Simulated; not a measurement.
Stepwise reaction of `CN(C)B(N)N` with hydrogen, as a gas-phase model of exchange steps in deposition or etching. ΔE in kJ/mol; ΔG adds harmonic PBE0-D4 terms to CCSD(T)/CBS, at 1 bar.

Program: an electronic-structure code. Geometries: PBE0-D4/def2-TZVP. ΔE: electronic, gas phase. CCSD(T)/CBS adds triple-zeta CCSD(T) − MP2 to the extrapolated MP2 energy (def2 sets, frozen cores). This one scheme is used for every species. Functionals use def2-TZVPP. B3LYP here is the variant with VWN-RPA as its local correlation; programs differ in this. One conformer a species, not always the lowest.

| step | reaction | PBE-D4 | B3LYP-D4 | ωB97M-V | CCSD(T)/CBS | ΔG(600 K) |
| --- | --- | --- | --- | --- | --- | --- |
| 2 | `CN(C)BN` + H₂ → `BN(C)C` + NH₃ | 64.6 | 63.9 | 63.0 | 59.1 | 66.4 |

(1) Give the row of step 1, `CN(C)B(N)N` + H₂ → `CN(C)BN` + NH₃. (Best estimate.)

(2) By hand: ΔE of the 2 steps together at CCSD(T)/CBS.

Results:

(1) The calculation gave: 
| step | reaction | PBE-D4 | B3LYP-D4 | ωB97M-V | CCSD(T)/CBS | ΔG(600 K) |
| --- | --- | --- | --- | --- | --- | --- |
| 1 | `CN(C)B(N)N` + H₂ → `CN(C)BN` + NH₃ | 35.6 | 37.1 | 38.4 | 36.1 | 30.4 |

(2) (36.1) + (59.1) = 95.2 kJ/mol, or 47.6 kJ/mol a step.

In ΔE each step is higher than the one before. All are uphill at CCSD(T)/CBS. ΔG lies between 30.4 and 66.4 kJ/mol a step. PBE-D4 differs from CCSD(T)/CBS by -0.5 to 5.5 kJ/mol a step. Only this route is followed, and other bonds may react first. Isolated molecules leave out the surface, adducts and barriers. Largest T1 diagnostic: 0.012.

Wall times of runs on species here (2 to 16 atoms): PBE-D4/def2-TZVPP single point (5 runs), 0.1 to 6.5 s each; B3LYP-D4/def2-TZVPP single point (5 runs), 0.1 to 9.5 s each; PBE0-D4/def2-TZVP relaxation (5 runs), 0.15 to 42 s each; CCSD(T)/def2-TZVPP single point (5 runs), 0.1 s to 26 min each. They ran on 2 to 4 threads of AMD EPYC 7R13 or Arm Neoverse V1 (where recorded). Some hosts were shared with other jobs. The program was a development build.
